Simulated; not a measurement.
Ionisation ladder of neon, from Ne to Ne9+. Each ion is in the ground configuration listed by NIST, and IE = E(next ion) - E(this ion), with E = 0 for the bare nucleus. All-electron calculation, scalar-relativistic Kohn-Sham, PBE, spin-polarised, spherical densities, point nucleus; open shells are filled with parallel spins first. Program: a radial shooting solver on a logarithmic mesh with Libxc functionals.

species  configuration  IE, Delta-SCF (eV)  -e(HOMO) (eV)     HOMO  IE, NIST (eV)       kind  error (eV)
Ne                [Ne]              21.969         13.334       2p         21.565       exp.      +0.405
Ne+       [He] 2s2 2p5              41.371         31.180  2p down         40.963       exp.      +0.408
Ne2+      [He] 2s2 2p4              63.315         51.991  2p down         63.423       exp.      -0.108
Ne3+      [He] 2s2 2p3              97.671         83.746    2p up         97.190  semi-emp.      +0.481
Ne4+      [He] 2s2 2p2              127.03         112.00    2p up         126.25       exp.        +0.8
Ne5+      [He] 2s2 2p1              158.18         142.37    2p up         157.93       exp.        +0.2
Ne6+          [He] 2s2              205.64         192.47       2s         207.27       exp.        -1.6
Ne7+          [He] 2s1              239.91         226.30    2s up         239.10  semi-emp.        +0.8
Ne8+              [He]              1194.7         1136.1       1s         1195.8     theory        -1.1
Ne9+               1s1              1360.8         1298.7    1s up         1362.2     theory        -1.4

Reference values: NIST Atomic Spectra Database (exp. = measured, semi-emp. = semi-empirical, theory = theoretical value adopted there). The ionisation energy per charge of the ion left behind rises most, in proportion, at Ne8+ ([He]), from 29.989 to 132.75 eV. Against the entries that are not theoretical the mean signed error is +0.4 % and the largest +1.9 %. Open shells are spherical and high-spin; term and fine-structure splittings are not resolved.

Time and hardware: 10 timed runs behind this needed 0.03 to 4.1 s of wall time each (median 0.1 s), on one thread (processor not recorded).
